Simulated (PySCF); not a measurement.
Members of one family of related compounds. Level of theory: TDDFT B3LYP/def2-SVPD, vertical, gas phase, core orbitals frozen in the response in PySCF. Geometries: PBE0-D3(BJ)/def2-SVP; one conformer of each isolated species. Triplets are in the Tamm–Dancoff approximation.

Problem. Rank by computed lowest singlet excitation energy, lowest first.
A. `[SiH]1(OCCCO1)C#CC`
B. `CC[SiH]1OCCCO1`
C. `C1O[SiH](O)OCC1`
D. `ClC(Cl)[SiH]1OCCCO1`

Solution. A (5.75 eV), D (6.11 eV), B (7.02 eV), C (7.28 eV).

```tsv
SMILES	S1 (eV)	α (au)	T1 (eV)	LUMO (eV)	f (S1)	S1 mainly
CC#C[SiH]1OCCCO1	5.75	102.3	4.85	-0.27	0.000	H→L (92%)
ClC(Cl)[SiH]1OCCCO1	6.11	105.0	5.60	-0.52	0.012	H→L (92%)
CC[SiH]1OCCCO1	7.02	90.0	6.88	0.32	0.023	H→L (96%)
O[SiH]1OCCCO1	7.28	68.5	7.16	0.13	0.001	H→L (91%)
```

H and L stand for HOMO and LUMO.

Run times: 4 timed runs behind this (TDDFT B3LYP/def2-SVPD; inputs of 15 to 20 atoms) took 7.2 to 14 min of wall time each, on one thread of AMD EPYC 7R43 or Arm Neoverse N1. The hosts were shared with other jobs, which can slow a run.
